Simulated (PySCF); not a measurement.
Several molecules and their computed UV-vis stick spectra, shuffled. Method: PySCF 2.14.0, density-fitted response routines, TDDFT CAM-B3LYP/def2-SVPD, vertical, gas phase, core orbitals frozen in the response. Geometries: GFN2-xTB; one conformer of each isolated species. Triplets are in the Tamm–Dancoff approximation. Ions are computed without counter-ions or solvent.

A. `C#Cc1coc(C(=O)Cl)c1`
B. `CCn1ncpc1Cl`
C. `CS/C=C(/C)C[SiH3]`
D. `C#CC[PH+](C)C`
E. `CN[Si@@H]1C[C@H](C)S1`

Lowest singlet levels (six at most, fewer where fewer were computed) with oscillator strengths:

1. 5.15 eV (f 0.003); 5.47 eV (f 0.013); 5.61 eV (f 0.346); 5.89 eV (f 0.021); 6.32 eV (f 0.012); 6.48 eV (f 0.009); T1 3.79 eV
2. 5.48 eV (f 0.175); 5.84 eV (f 0.010); 5.88 eV (f 0.004); 6.15 eV (f 0.000); 6.26 eV (f 0.000); 6.34 eV (f 0.000); T1 3.67 eV
3. 6.42 eV (f 0.000); 6.77 eV (f 0.018); 6.93 eV (f 0.001); 7.84 eV (f 0.005); 7.85 eV (f 0.006); 8.28 eV (f 0.001); T1 5.40 eV
4. 4.68 eV (f 0.000); 4.81 eV (f 0.304); 5.65 eV (f 0.050); 5.93 eV (f 0.406); 5.98 eV (f 0.000); 6.01 eV (f 0.000); T1 3.14 eV
5. 5.32 eV (f 0.001); 5.81 eV (f 0.005); 5.91 eV (f 0.015); 6.36 eV (f 0.018); 6.66 eV (f 0.031); 6.74 eV (f 0.010); T1 4.93 eV

Question: Match each spectrum to its molecule.

Answer: 1 = C, 2 = B, 3 = D, 4 = A, 5 = E.
- A: S1 at 4.68 eV, HOMO-3→LUMO (72%), HOMO-2→LUMO (16%); Löwdin shares by element: HOMO carbon 66% or more (atoms not listed hold the other 34%); LUMO carbon 47% or more, oxygen 19% or more (atoms not listed hold the other 34%); HOMO -8.69 and LUMO -1.35 eV; point group Cs, 3 of its 6 listed states under f = 0.0005.
- B: S1 at 5.48 eV, HOMO→LUMO (92%); Löwdin shares by element: HOMO phosphorus 36%, carbon 22% or more, nitrogen 11% or more, chlorine 11% (atoms not listed hold the other 19%); LUMO phosphorus 32%, carbon 27% or more, nitrogen 15% or more, chlorine 10% (atoms not listed hold the other 16%); HOMO -8.12 and LUMO 0.25 eV.
- C: S1 at 5.15 eV, HOMO→LUMO+1 (69%), HOMO→LUMO+7 (10%); Löwdin shares by element: HOMO sulfur 42%, carbon 42% or more (atoms not listed hold the other 17%); LUMO silicon 19%, sulfur 17%, carbon 17% or more (atoms not listed hold the other 47%); HOMO -6.96 and LUMO 1.18 eV.
- D: S1 at 6.42 eV, HOMO→LUMO (55%), HOMO→LUMO+10 (10%), HOMO→LUMO+3 (9%); Löwdin shares by element: HOMO (one of a set within 0.03 eV) carbon 91% or more; LUMO phosphorus 22%, carbon 20% or more, hydrogen 19% or more (atoms not listed hold the other 40%); HOMO -13.65 and LUMO -3.26 eV.
- E: S1 at 5.32 eV, HOMO→LUMO (49%), HOMO→LUMO+1 (20%); Löwdin shares by element: HOMO sulfur 71%, carbon 9% or more, silicon 8%; LUMO sulfur 20%, silicon 19%, carbon 16% or more, hydrogen 6% or more (atoms not listed hold the other 38%); HOMO -7.86 and LUMO 0.89 eV.

Timing: 5 timed runs behind this (TDDFT CAM-B3LYP/def2-SVPD; inputs of 13 to 19 atoms) needed 66 s to 2.8 min of wall time each (median 81 s), on one thread of various Arm Neoverse and Intel Xeon processors (where recorded). Some hosts were shared, so the times are rough.
